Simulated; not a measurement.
Species: At+. Configuration: [Xe] 4f13.5 5d10 6s1.5 6p5 (fractional occupations, a model configuration). Calculated with a radial shooting solver on a logarithmic mesh with Libxc functionals: Dirac Kohn-Sham, LDA (Slater exchange, Perdew-Wang correlation), spin-unpolarised, spherical densities, finite nucleus; open shells fill j = l - 1/2 first; Fermi nuclear charge, rms radius 5.5391 fm.

Normalised radial functions P(r) = r R(r) (large component), r in bohr:

| r | 5p1/2 | 5d3/2 |
|---|---|---|
| 0.001972 | 0.0307 | 0.0002 |
| 0.002673 | 0.0426 | 0.0004 |
| 0.003623 | 0.0597 | 0.0007 |
| 0.00487 | 0.0834 | 0.0015 |
| 0.006601 | 0.1176 | 0.0030 |
| 0.008946 | 0.1641 | 0.0063 |
| 0.01212 | 0.2236 | 0.0131 |
| 0.01643 | 0.2907 | 0.0267 |
| 0.02209 | 0.3477 | 0.0518 |
| 0.02994 | 0.3644 | 0.0978 |
| 0.04058 | 0.2891 | 0.1721 |
| 0.05499 | 0.0799 | 0.2734 |
| 0.07393 | -0.2268 | 0.3710 |
| 0.1002 | -0.4861 | 0.3986 |
| 0.1358 | -0.4220 | 0.2531 |
| 0.184 | 0.0806 | -0.0979 |
| 0.2494 | 0.6531 | -0.4831 |
| 0.3354 | 0.6238 | -0.5583 |
| 0.4545 | -0.1924 | -0.1257 |
| 0.616 | -1.0948 | 0.5871 |
| 0.8348 | -1.2784 | 1.0609 |
| 1.122 | -0.8190 | 1.0194 |
| 1.521 | -0.3034 | 0.6415 |
| 2.061 | -0.0625 | 0.2707 |
| 2.794 | -0.0063 | 0.0734 |
| 3.786 | -0.0003 | 0.0115 |
| 5.091 | 0.0000 | 0.0009 |
| 6.899 | 0.0000 | 0.0000 |

5p1/2: eigenvalue -153.61 eV, 3 radial nodes at r = 0.0598, 0.177, 0.429 bohr, <r> = 0.827 bohr, 90 % of the charge inside 1.19 bohr. 5d3/2: eigenvalue -54.923 eV, 2 radial nodes at r = 0.171, 0.481 bohr, <r> = 1.08 bohr, 90 % of the charge inside 1.60 bohr.

Timing: the run behind this needed 0.16 s (wall time) on one thread (processor not recorded).
